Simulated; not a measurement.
Species: No+. Configuration: [Rn] 5f14 7s1.

All-electron calculation, Dirac Kohn-Sham, LDA (Slater exchange, Perdew-Wang correlation), spin-unpolarised, spherical densities, point nucleus. Program: a radial shooting solver on a logarithmic mesh with Libxc functionals.

Energy parts (eV):
part                       energy
total                 -1001212.21
kinetic                1319491.20
electron-nucleus      -2672463.28
Hartree                 367160.44
exchange-correlation    -15400.57

Orbitals (lengths in bohr, moments of r in powers of bohr):
\begin{tabular}{lrrrrr}
orbital & occ. & eigenvalue (eV) & <r^4> & <r^2> & small-component weight \\ \hline
1s1/2 & 2 & -149898.0 & 1.098e-07 & 0.0001918 & 1.64e-01 \\
2s1/2 & 2 & -29163.97 & 0.00001407 & 0.002777 & 3.94e-02 \\
2p1/2 & 2 & -28196.93 & 7.778e-06 & 0.001865 & 3.96e-02 \\
2p3/2 & 4 & -21703.91 & 0.00001800 & 0.003021 & 3.18e-02 \\
3s1/2 & 2 & -7594.363 & 0.0005012 & 0.01811 & 1.37e-02 \\
3p1/2 & 2 & -7158.207 & 0.0004171 & 0.01609 & 1.37e-02 \\
3p3/2 & 4 & -5621.878 & 0.0007657 & 0.02211 & 1.14e-02 \\
3d3/2 & 4 & -4966.705 & 0.0004711 & 0.01636 & 1.13e-02 \\
3d5/2 & 6 & -4676.827 & 0.0005554 & 0.01793 & 1.07e-02 \\
4s1/2 & 2 & -2046.683 & 0.009702 & 0.08234 & 5.18e-03 \\
4p1/2 & 2 & -1845.242 & 0.009635 & 0.08111 & 5.07e-03 \\
4p3/2 & 4 & -1424.209 & 0.01646 & 0.1066 & 4.18e-03 \\
4d3/2 & 4 & -1115.416 & 0.01626 & 0.1032 & 3.96e-03 \\
4d5/2 & 6 & -1041.767 & 0.01868 & 0.1108 & 3.76e-03 \\
4f5/2 & 6 & -634.4087 & 0.01692 & 0.09908 & 3.42e-03 \\
4f7/2 & 8 & -613.7018 & 0.01806 & 0.1026 & 3.34e-03 \\
5s1/2 & 2 & -478.3959 & 0.1544 & 0.3325 & 1.84e-03 \\
5p1/2 & 2 & -394.4794 & 0.1772 & 0.3533 & 1.73e-03 \\
5p3/2 & 4 & -282.8849 & 0.3090 & 0.4657 & 1.38e-03 \\
5d3/2 & 4 & -162.6130 & 0.4679 & 0.5580 & 1.15e-03 \\
5d5/2 & 6 & -146.3036 & 0.5504 & 0.6042 & 1.07e-03 \\
6s1/2 & 2 & -71.0167 & 3.861 & 1.630 & 4.38e-04 \\
6p1/2 & 2 & -46.0705 & 6.363 & 2.047 & 3.48e-04 \\
6p3/2 & 4 & -29.4345 & 14.80 & 3.081 & 2.28e-04 \\
5f5/2 & 6 & -14.1801 & 4.174 & 1.334 & 5.84e-04 \\
5f7/2 & 8 & -11.8398 & 5.390 & 1.472 & 5.47e-04 \\
7s1/2 & 1 & -10.1339 & 245.2 & 12.74 & 5.05e-05 \\
\end{tabular}

The highest occupied level is 7s1/2 at -10.134 eV. The density falls to 0.001 e/bohr^3 at r = 4.29 bohr. For comparison, the ionisation energy in NIST's Atomic Spectra Database is 12.93 eV (theoretical). In exact Kohn-Sham theory the highest level is minus the ionisation energy, but local and semilocal functionals leave it too shallow, through self-interaction and a potential that decays too fast; potentials with the right tail come closer. Summed over all electrons, <r^2> = 64.89 bohr^2, which gives a Langevin (diamagnetic) susceptibility term of -51.4 x 10^-6 cm^3/mol.

Beside tabulated values, note that spin-unpolarised runs miss the spin-polarisation part of the exchange energy of open shells.

Run time: the run behind this took 0.33 s on one thread (processor not recorded).
